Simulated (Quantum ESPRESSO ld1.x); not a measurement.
The astatine ion At2+, 83 electrons, occupied as [Hg] 6p3 (the NIST ground configuration). All-electron calculation, Dirac Kohn-Sham, HCTH/120, spin-unpolarised, spherical densities, point nucleus; open shells fill j = l - 1/2 first. Program: ld1.x of Quantum ESPRESSO 7.5.

Radial electron density D(r) = 4 pi r^2 rho(r):

```
   r/bohr * D(r) (the largest magnitude, 161, reaches the edge; | marks zero)
 0.001076 |     *
 0.001252 |      *
 0.001458 |        *
 0.001697 |          *
 0.001976 |            *
 0.002282 |              *
 0.002657 |                 *
 0.003093 |                    *
 0.003601 |                        *
 0.004192 |                            *
  0.00488 |                               *
 0.005636 |                                   *
 0.006561 |                                      *
 0.007638 |                                        *
 0.008892 |                                          *
  0.01035 |                                          *
  0.01205 |                                          *
  0.01392 |                                        *
   0.0162 |                                       *
  0.01886 |                                     *
  0.02196 |                                     *
  0.02556 |                                       *
  0.02952 |                                           *
  0.03437 |                                                *
  0.04001 |                                                    *
  0.04658 |                                                      *
  0.05422 |                                                     *
  0.06312 |                                                *
   0.0729 |                                            *
  0.08487 |                                           *
   0.0988 |                                             *
    0.115 |                                                  *
   0.1339 |                                                   *
   0.1559 |                                               *
     0.18 |                                       *
   0.2096 |                                *
    0.244 |                              *
    0.284 |                                 *
   0.3307 |                                   *
   0.3819 |                                *
   0.4446 |                         *
   0.5175 |                 *
   0.6025 |            *
   0.7014 |          *
   0.8166 |         *
    0.943 |       *
    1.098 |     *
    1.278 |   *
    1.488 |  *
    1.732 | *
    2.016 |*
    2.329 |*
    2.711 |*
    3.156 *
    3.674 *
    4.277 *
     4.98 *
    5.751 *
    6.695 *
```

D(r) has 4 maxima, at r = 0.0101, 0.0470, 0.131, 0.331 bohr, and minima at 0.0203, 0.0835, 0.236 bohr, inside which lie 2.05, 11.00, 30.13 electrons.

Time and hardware: the run behind this took 0.86 s of wall time on one thread (processor not recorded).
